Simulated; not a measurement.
Values are calculated unless marked as measured or tabulated.
All-electron atom: Fm IV in [Rn] 5f11. Code: a radial shooting solver on a logarithmic mesh with Libxc functionals. Model: scalar-relativistic Kohn-Sham, PBE, spin-polarised, spherical densities, finite nucleus; open shells are filled with parallel spins first (spin-orbit coupling, left out, can overturn this in heavy ions); Fermi nuclear charge, rms radius 5.89 fm (estimated from 0.836 A^(1/3) + 0.57 fm).

Radial electron density D(r) = 4 pi r^2 rho(r):

r (bohr)   D(r) (e/bohr)   spin D(r)
0.0005029          14.76  -0.0000110
0.000687           21.98  -0.0000162
0.0009385          32.17  -0.0000234
0.001282           46.11  -0.0000329
0.001752           64.31  -0.0000446
0.002393           86.49  -0.0000577
0.003269           110.8  -0.0000699
0.004431           132.5  -0.0000778
0.006053           146.7  -0.0000802
0.008269           147.4  -0.0000839
0.0113             136.4   -0.000119
0.01543            129.0   -0.000249
0.02108            146.0   -0.000556
0.02881            184.5    -0.00104
0.03935            201.0   -0.000991
0.05376            172.8     0.00518
0.07345            163.8      0.0454
0.1003             195.9       0.201
0.1371             166.2       0.562
0.1858             126.6       0.922
0.2538             147.5       0.698
0.3467             101.2      0.0231
0.4737             53.91       0.644
0.6471             50.05        2.69
0.8841             32.26        3.39
1.208              18.05        2.13
1.65               8.587       0.737
2.254              2.249       0.129
3.08              0.2570     0.00998
4.207            0.01007    0.000289
5.748          0.0001047  0.00000144

D(r) has 5 maxima, at r = 0.00716, 0.0375, 0.106, 0.256, 0.551 bohr, and minima at 0.0151, 0.0662, 0.184, 0.543 bohr, inside which lie 1.81, 10.74, 30.27, 64.50 electrons.

Run time: the calculation behind this took 0.53 s of wall time on one thread (processor not recorded).
